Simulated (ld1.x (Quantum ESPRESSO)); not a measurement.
## What the settings do to the PAW potential of Hg (Z = 80)

Base potential:

* Element: Hg
* Generator: ld1.x (Quantum ESPRESSO) 7.5
* Type: PAW
* Functional: PBE
* Relativity: scalar-relativistic
* Frozen core: [Kr] 4d10 4f14
* Valence charge: 20
* Reference configuration: 5s2 5p6 5d9 6s0 6p0 (charge +3)
* Partial waves: 5s (bound): rcut 1.15, rcutus 1.25 bohr; 6s (bound, empty): rcut 1.15, rcutus 1.25 bohr; 5p (bound): rcut 1.65, rcutus 1.80 bohr; 6p (bound, empty): rcut 1.65, rcutus 1.80 bohr; 5d (bound): rcut 1.50, rcutus 1.95 bohr; 5d channel at -2.4 Ry: rcut 1.50, rcutus 1.95 bohr
* Local potential: all-electron potential smoothed inside 1.05 bohr (lloc = -1)
* Core correction: Bessel-smoothed model core inside 1.15 bohr
* Augmentation charge: BG, radius 1.20 bohr

All-electron outer shells of the reference configuration (PBE, scalar-relativistic, ld1.x):

| shell | level (eV) | outermost node (bohr) | outermost maximum (bohr) |
| --- | --- | --- | --- |
| 5s | -152.43 | 0.47 | 0.82 |
| 4f | -130.35 | – | 0.37 |
| 5p | -100.55 | 0.50 | 0.93 |
| 5d | -42.48 | 0.55 | 1.14 |
| 6s | -34.15 | 1.07 | 2.00 |
| 6p | -24.09 | 1.24 | 2.44 |

Cutoffs, loose and tight: the cutoffs (Ry, on a coarse ladder) from which the occupation-weighted sum of valence levels, in a spherical-Bessel basis at the reference potential, stays within 10 and 1 mRy of its value at 400 Ry. They do not see the model core or the augmentation charge, which bear on the density cutoff. Test errors are all-electron minus pseudo excitation energies from the reference, over the configurations 5s2 5p6 5d10 6s2 6p0; 5s2 5p6 5d10 6s1 6p0; 5s2 5p6 5d10 6s0 6p0; 5s2 5p6 5d10 6s0 6p1; 5s2 5p6 5d10 6s1.5 6p0; 5s2 5p6 5d10 6s0 6p2; 5s1 5p6 5d10 6s2 6p0. A dash means not determined; rows that change the core or the reference have their own tests.

A true bound ghost makes a file unfit for plane-wave use even where its test errors are small: the radial tests pick states by their node count and pass the ghost by.

Cutoffs are not given where the Bessel-basis levels miss the radial ones by over 6 mRy, ghosts where they miss by over 20 mRy; a channel whose overlap is not positive is not tested.

A file whose overlap is not positive is unfit for use, and its test errors describe a broken file.

| change | outcome | cutoff, loose | cutoff, tight | bound ghosts | largest test error (meV) |
| --- | --- | --- | --- | --- | --- |
| base | generated, overlap not positive | – | – | d (p not tested, overlap not positive) | test run stopped at test 1 of 7 (negative rho) |
| waves 5p (bound): rcut 1.10, rcutus 1.16 bohr; 6p (bound): rcut 1.10, rcutus 1.16 bohr | failed: new_paw_hamiltonian: negative rho | – | – | – | – |
| waves 5p (bound): rcut 1.34, rcutus 1.42 bohr; 6p (bound): rcut 1.34, rcutus 1.42 bohr | failed: new_paw_hamiltonian: negative rho | – | – | – | – |
| waves 5p (bound): rcut 1.65, rcutus 1.84 bohr; 6p (bound): rcut 1.65, rcutus 1.84 bohr | generated, overlap not positive | – | – | d (p not tested, overlap not positive) | test run stopped at test 1 of 7 (negative rho) |
| waves 5p (bound): rcut 1.65, rcutus 2.04 bohr; 6p (bound): rcut 1.65, rcutus 2.04 bohr | generated | 40 Ry | 70 Ry | d | test run stopped at test 1 of 7 (negative rho) |
| waves 5p (bound): rcut 1.65, rcutus 2.22 bohr; 6p (bound): rcut 1.65, rcutus 2.22 bohr | generated | 40 Ry | 70 Ry | d | test run stopped at test 1 of 7 (negative rho) |
| waves 5p (bound): rcut 1.65, rcutus 2.44 bohr; 6p (bound): rcut 1.65, rcutus 2.44 bohr | generated | 40 Ry | 70 Ry | d | test run stopped at test 1 of 7 (negative rho) |
| waves 5p (bound): rcut 1.65, rcutus 2.70 bohr; 6p (bound): rcut 1.65, rcutus 2.70 bohr | generated | 40 Ry | 70 Ry | d | test run stopped at test 1 of 7 (negative rho) |

Reading the sweep of the p radius (base included, trends over the rows without a ghost): Bound ghosts are found at 1.8, 1.84, 2.04, 2.22, 2.44, 2.7 bohr. Every judged row has one, so this setting neither creates nor removes them. The generation fails at 1.16, 1.42 bohr.

Timing: 8 timed runs behind this (2 unconverged or failed) lasted 0.29 to 1.8 s of wall time each (median 1.4 s), on one thread (processor not recorded).
